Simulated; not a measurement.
Species: AlH₃, charge 0, multiplicity 3. 
Coordinates optimised at B3LYP-D3(BJ)/def2-TZVP:
```
Al
H 1 1.5884
H 1 1.8763 2 101.76
H 3 0.8286 1 77.24 2 92.70
```
Charge 0, spin multiplicity 3.

Basis-set convergence of Hartree-Fock and CCSD correlation energies (hartree) with the program. Correlated levels leave the core frozen; radicals and triplets are spin-unrestricted; no spin-orbit term is included. No relativistic terms.

```
basis        functions       E(HF)  E(corr, CCSD)
-----------  ---------  ----------  -------------
def2-SVPD           48  -243.46308       -0.09388
def2-TZVPPD         99  -243.54896       -0.10481
def2-QZVPPD        175  -243.55650       -0.10818
```

Problem. Extrapolate the correlation energy of the two largest sets (X = 3 and 4) as X^-3.

Solution. E(corr) = (64·(-0.10818) - 27·(-0.10481))/37 = -0.1106 Eh, an estimate of the basis-set limit. The largest set recovers 97.8 % of it.
